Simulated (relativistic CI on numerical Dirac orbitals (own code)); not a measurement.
**Energy levels of Ac XLIII**

Computed by Dirac-Coulomb-Breit CI, orbitals from a KLI potential per configuration, model QED, unscaled Slater integrals (own radial code, finite nucleus).

Configuration list (outside the closed core [Ar] 3d10): 4s²4p⁶4d¹⁰4f, 4s²4p⁶4d⁹4f², 4s²4p⁶4d¹⁰5s, 4s²4p⁵4d¹⁰4f², 4s²4p⁶4d¹⁰5p, 4s4p⁶4d¹⁰4f², 4s²4p⁶4d¹⁰5d, 4s²4p⁶4d⁹4f5s, 4s²4p⁶4d¹⁰5f, 4s²4p⁶4d⁹4f5p, 4s²4p⁶4d¹⁰5g, 4s²4p⁶4d¹⁰6s, 4s²4p⁵4d¹⁰4f5s, 4s²4p⁶4d¹⁰6p, 4s²4p⁶4d⁹4f5f, 4s²4p⁶4d¹⁰6d, 4s²4p⁶4d¹⁰6f, 4s4p⁶4d¹⁰5s², 4s²4p⁶4d¹⁰7s, 4s²4p⁵4d¹⁰4f5d, 4s²4p⁶4d¹⁰7p, 4p⁶4d¹⁰4f³, 4p⁶4d⁹4f⁴, 4p⁵4d¹⁰4f⁴. Double excitations out of closed p, d and f shells are left out; levels of such configurations are missing from the list, as are those of other unlisted configurations, and high levels can miss mixing partners. These lack a partner that the ground configuration has and come out too high: 4s²4p⁶4d⁹4f5s, 4s²4p⁶4d⁹4f5p, 4s²4p⁵4d¹⁰4f5s, 4s²4p⁶4d⁹4f5f, 4s²4p⁵4d¹⁰4f5d.

The lowest level is 4s²4p⁶4d¹⁰4f ²F°5/2, with 100 % of that term; Hund's rules for 4s²4p⁶4d¹⁰4f give ²F° with J = 5/2, in agreement.

```
No.  Configuration  Term     J  E (cm⁻¹)    %  Landé g       jj configuration (%)
  1   4s²4p⁶4d¹⁰4f   ²F°   5/2         0  100    0.851                4f5/2 (100)
  2   4s²4p⁶4d¹⁰4f   ²F°   7/2    100612  100    1.137                4f7/2 (100)
  3     4d⁹4f²(3H)    ⁴F   3/2   2158023   89    0.451       4d5/2^5 4f5/2^2 (89)
  4     4d⁹4f²(3H)    ⁴F   5/2   2161258   44    0.913       4d5/2^5 4f5/2^2 (95)
  5     4d⁹4f²(3H)    ⁴G   7/2   2186527   38    0.999       4d5/2^5 4f5/2^2 (91)
  6     4d⁹4f²(3H)    ²K  13/2   2206912   45    0.971       4d5/2^5 4f5/2^2 (98)
  7     4d⁹4f²(3H)    ⁴H   9/2   2219221   34    0.990       4d5/2^5 4f5/2^2 (95)
  8     4d⁹4f²(3H)    ⁴G   5/2   2224373   24    1.025       4d5/2^5 4f5/2^2 (91)
  9     4d⁹4f²(3H)    ⁴I  11/2   2234619   32    0.970       4d5/2^5 4f5/2^2 (97)
 10     4d⁹4f²(3F)    ⁴D   3/2   2248739   42    1.097       4d5/2^5 4f5/2^2 (85)
 11     4d⁹4f²(3F)    ⁴F   7/2   2254524   41    1.180   4d5/2^5 4f5/2 4f7/2 (93)
 12     4d⁹4f²(3H)    ⁴G   7/2   2255997   40    1.026       4d5/2^5 4f5/2^2 (86)
 13     4d⁹4f²(3F)    ⁴P   1/2   2267754   57    1.704       4d5/2^5 4f5/2^2 (83)
 14     4d⁹4f²(3F)    ⁴F   9/2   2274143   46    1.197   4d5/2^5 4f5/2 4f7/2 (80)
 15     4d⁹4f²(3H)    ⁴F   5/2   2282609   41    0.951   4d5/2^5 4f5/2 4f7/2 (89)
 16     4d⁹4f²(3H)    ⁴K  15/2   2283467   72    1.084  4d5/2^5 4f5/2 4f7/2 (100)
 17     4d⁹4f²(3F)    ⁴H   9/2   2283607   26    1.028       4d5/2^5 4f5/2^2 (83)
 18     4d⁹4f²(3F)    ⁴H  11/2   2298365   48    1.163   4d5/2^5 4f5/2 4f7/2 (96)
 19     4d⁹4f²(3P)    ⁴D   7/2   2298659   36    1.117   4d5/2^5 4f5/2 4f7/2 (94)
 20     4d⁹4f²(3F)    ⁴H  13/2   2309287   44    1.136   4d5/2^5 4f5/2 4f7/2 (96)
 21     4d⁹4f²(3F)    ²F   5/2   2319163   32    1.089   4d5/2^5 4f5/2 4f7/2 (90)
 22     4d⁹4f²(3H)    ⁴K  17/2   2320508   54    1.116   4d5/2^5 4f5/2 4f7/2 (82)
 23     4d⁹4f²(3H)    ²H   9/2   2322294   46    0.995   4d5/2^5 4f5/2 4f7/2 (96)
 24     4d⁹4f²(3H)    ⁴I  13/2   2332114   42    1.058   4d5/2^5 4f5/2 4f7/2 (99)
 25     4d⁹4f²(3H)    ⁴G   9/2   2334314   46    1.108   4d5/2^5 4f5/2 4f7/2 (92)
 26     4d⁹4f²(1G)    ²H  11/2   2334671   31    1.060   4d5/2^5 4f5/2 4f7/2 (98)
 27     4d⁹4f²(1G)    ²D   3/2   2335343   65    0.957   4d5/2^5 4f5/2 4f7/2 (90)
 28     4d⁹4f²(3F)    ²G   7/2   2339423   33    1.082   4d5/2^5 4f5/2 4f7/2 (85)
 29     4d⁹4f²(3F)    ⁴D   1/2   2342356   42    0.809   4d5/2^5 4f5/2 4f7/2 (94)
 30     4d⁹4f²(3P)    ⁴D   5/2   2349871   35    1.217       4d5/2^5 4f5/2^2 (62)
 31     4d⁹4f²(3F)    ⁴P   3/2   2365045   36    1.132   4d5/2^5 4f5/2 4f7/2 (91)
 32     4d⁹4f²(3F)    ⁴H  11/2   2368583   53    1.130   4d5/2^5 4f5/2 4f7/2 (93)
 33     4d⁹4f²(1I)    ²G   9/2   2380732   41    1.052   4d5/2^5 4f5/2 4f7/2 (92)
 34     4d⁹4f²(3P)    ⁴D   7/2   2382856   30    1.130   4d5/2^5 4f5/2 4f7/2 (93)
 35     4d⁹4f²(3H)    ⁴I  15/2   2390828   62    1.137   4d5/2^5 4f5/2 4f7/2 (58)
 36     4d⁹4f²(1I)    ²L  17/2   2391879   54    1.108       4d5/2^5 4f7/2^2 (82)
 37     4d⁹4f²(1G)    ²I  13/2   2398157   54    1.122       4d5/2^5 4f7/2^2 (62)
 38     4d⁹4f²(3H)    ²F   7/2   2400405   46    1.118       4d5/2^5 4f7/2^2 (85)
 39     4d⁹4f²(1D)    ²D   5/2   2403377   33    1.149   4d5/2^5 4f5/2 4f7/2 (56)
 40     4d⁹4f²(3H)    ²H  11/2   2410796   48    1.103   4d5/2^5 4f5/2 4f7/2 (56)
 41     4d⁹4f²(3P)    ⁴F   9/2   2416548   40    1.134   4d5/2^5 4f5/2 4f7/2 (87)
 42     4d⁹4f²(3H)    ⁴G   5/2   2420789   34    0.903   4d5/2^5 4f5/2 4f7/2 (63)
 43     4d⁹4f²(1G)    ²H  11/2   2423944   50    1.118       4d5/2^5 4f7/2^2 (90)
 44     4d⁹4f²(3P)    ⁴F   7/2   2427669   47    1.173   4d5/2^5 4f5/2 4f7/2 (84)
 45     4d⁹4f²(3F)    ⁴H  13/2   2430472   48    1.131       4d5/2^5 4f7/2^2 (54)
```

Energies count from the lowest computed level; ° marks odd parity. Percentages are summed over parent terms; the parents shown are those of the largest component, closed shells are left out there. Filled j subshells are mostly left out of the jj labels.

The mean weight of the leading LS term, summed over parents, in these 45 levels is 47 %, and that of the leading jj configuration (from the same eigenvectors) 86 %, so jj coupling describes them better and the LS labels are nominal.

At this charge energies of transitions that change n are usually good to better than 1 %, and those within a shell (Δn = 0) to a few per cent.

LS names give the leading component of a level, which can be under half, so a name can repeat, a term be missing and a line seem to break the LS rules.

Cost: the calculation behind this needed 3 s on one thread of Arm Neoverse V1. The host was shared with other jobs.
